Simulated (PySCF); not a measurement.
Compounds:

A. `InChI=1S/CH10Si4/c1-5-3-2-4-5/h5H,2-4H2,1H3`
B. SMILES C/C(C(=O)F)=C(\[SiH3])C(C)C
C. `InChI=1S/C4H7F5N2Si/c1-10-12-11-2-3(5,6)4(7,8)9/h2,10H,12H2,1H3/b11-2+`

Spectrum 1. ¹³C{¹H} NMR (computed): δ 183.5 (C), 164.4 (C), 135.4 (C), 34.3 (CH), 24.0 (CH3), 22.7 (CH3).

Spectrum 2. ¹³C{¹H} NMR (computed): δ -4.9 (CH3).

Spectrum 3. ¹³C{¹H} NMR (computed): δ 169.2 (CH), 128.6 (C), 113.5 (C), 29.4 (CH3).

Computational details: NMR shieldings at PBE0/pcSseg-1/GIAO, coordinates at the GFN2-xTB level, in PySCF 2.14 (gas phase, rapidly exchanging positions averaged, no relativistic terms, a single conformation).

Chemical shifts δ = σref − σ; TMS for ¹³C (186.93 ppm), all at this level. Splittings of carbon signals by F and P are missing where no couplings were computed. Shifts are as computed. Against solution values, carbons near 30 ppm lie about +3 ppm off and those near 130 ppm about +5 ppm. Of 1211 compounds with measured shifts, 218 miss one by over three times the rms of a fit or turn the order of signals round; such compounds aren't used in these exercises.

Problem. Match each spectrum to its structure.

Solution. 1–B, 2–A, 3–C.

- Spectrum 1 (B): 6 ¹³C signals; δC 183.5 is a β carbon of a C=C–C=O unit; δC 135.4 is an α carbon of a C=C–C=O unit.
- Spectrum 2 (A): a single ¹³C signal, at -4.9 ppm (methyl carbon bonded to Si).
- Spectrum 3 (C): 4 ¹³C signals; δC 128.6 is a CF3 carbon; δC 113.5 is a fully substituted sp3 carbon bonded to 2 F.

Time and hardware: 3 timed runs behind this (PBE0/pcSseg-1 NMR shielding; inputs of 15 to 23 atoms) needed 19 to 47 s of wall time each, on one thread of Arm Neoverse V2 (where recorded). Some hosts were shared with other jobs, which can slow a run.
